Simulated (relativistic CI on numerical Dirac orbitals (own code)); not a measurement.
# Slater and spin-orbit integrals, Hs CIV

Calculated at this level of theory: Dirac-Coulomb-Breit CI, separate exchange-only KLI orbitals for each configuration, model QED (radiative potential, 1s self-energy scaled to tabulated hydrogen-like ionisation energies), unscaled Slater integrals (own radial code, finite nucleus).

Slater integrals F^k, G^k are unscaled and averaged over j, outside the closed core 1s2; ζ comes from projecting the Hamiltonian with its Breit term on Σ l·s of the shell.

- 2s2 2p: ζ(2p) = 5.0377e+07 cm⁻¹; <r>(2p) = 0.04058, <r^2>(2p) = 0.002069 (bohr units).
- 2s 2p2: F^2(2p,2p) = 2.1969e+06, G^1(2s,2p) = 2.5224e+06, ζ(2p) = 5.0375e+07 cm⁻¹; <r>(2s) = 0.04195, <r^2>(2s) = 0.002157, <r>(2p) = 0.04059, <r^2>(2p) = 0.00207 (bohr units).
- 2p3: F^2(2p,2p) = 2.1957e+06, ζ(2p) = 5.0374e+07 cm⁻¹; <r>(2p) = 0.04061, <r^2>(2p) = 0.002072 (bohr units).

Averages of the first 10 configurations, taken without configuration mixing, which lowers the lowest level and can move excited configurations by several eV; other configurations of the list can lie among them:

```tsv
Configuration	Parity	States	Average energy above the lowest level (eV)
2s2 2p	odd	6	6244.5
2s 2p2	even	30	12929.3
2p3	odd	20	19723.6
2s2 3s	even	2	27848.9
2s2 3p	odd	6	29849.1
2s2 3d	even	10	31206.1
2p2 3s	even	30	41253.4
2p2 3p	odd	90	43225.6
2s 2p 3s	odd	24	34496.3
2p2 3d	even	150	44586.6
```

The run behind this took 2.1 s (wall time) on one thread (processor not recorded).
